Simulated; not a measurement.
Reaction (formal exchange of groups at the Al–O bond): `[F][AlH][O][SiH3]` + `C[BH][GeH3]` → `C[B]([GeH3])[AlH][F]` + silanol

Computed with an electronic-structure code on PBE0-D4/def2-TZVP structures; ΔE is electronic, products minus reactants. CCSD(T)/CBS is the MP2 limit (def2-TZVPP, def2-QZVPP) plus CCSD(T) − MP2 in def2-TZVPP, frozen cores. This one scheme is used for every species. Functionals use def2-TZVPP. For Ge outer-core shells are correlated without core-valence functions, which leaves a few kJ/mol of doubt a bond. Scalar relativity is left out up to krypton. One conformer a species, not always the lowest.

```
             level  ΔE (kJ/mol)  difference from CCSD(T)/CBS
       LDA (SPW92)        172.0                        -19.3
            PBE-D4        168.7                        -22.6
         revPBE-D4        168.4                        -22.9
           BLYP-D4        187.2                         -4.1
         r2SCAN-D4        191.0                         -0.3
        r2SCANh-D4        192.2                          0.9
           ωB97X-V        190.4                         -0.9
            B2PLYP        199.2                          7.9
           r2SCAN0        194.6                          3.3
RPA@PBE/def2-TZVPP        188.2                         -3.1
  CCSD(T)/def2-SVP        193.3                          2.0
     HF/def2-TZVPP        216.3                         25.0
   CCSD/def2-TZVPP        196.5                          5.2
     HF/def2-QZVPP        218.6                         27.3
    MP2/def2-QZVPP        200.4                          9.1
    CCSD/CBS(def2)        195.2                          3.9
       CCSD(T)/CBS        191.3                            0
```

Largest T1 diagnostic among the species: 0.013.

From r2SCAN to r2SCAN0 (25 % exact exchange), in def2-TZVPP and without D4, ΔE moves by +3.1 kJ/mol. Leaving LDA and LC-ωPBE aside and taking each functional with its dispersion term where it has one, the values, not all of them listed here, spread over 34.5 kJ/mol, from revPBE-D4 to BHLYP-D4.

CCSD(T)/CBS has its own doubt, a few kJ/mol and more with outer-core shells, so smaller differences from it don't rank the levels.

Wall times of runs on species here (6 to 12 atoms): revPBE-D4/def2-TZVPP single point (4 runs), 0.8 to 3.4 s each; LC-wPBE/def2-TZVPP single point (2 runs), 2.7 to 4.4 s each; CCSD(T)/def2-SVP single point (4 runs), 0.4 to 15 s each; r2SCANh-D4/def2-TZVPP single point (4 runs), 1.9 to 8.5 s each; MP2/def2-QZVPP single point (3 runs), 4.3 to 63 s each; PBE0-D4/def2-TZVP vibrational analysis (4 runs), 22 s to 4.2 min each. They ran on 2 to 4 threads of AMD EPYC 7R13 or Arm Neoverse V1 (where recorded). Some hosts were shared, and the program was a development build.
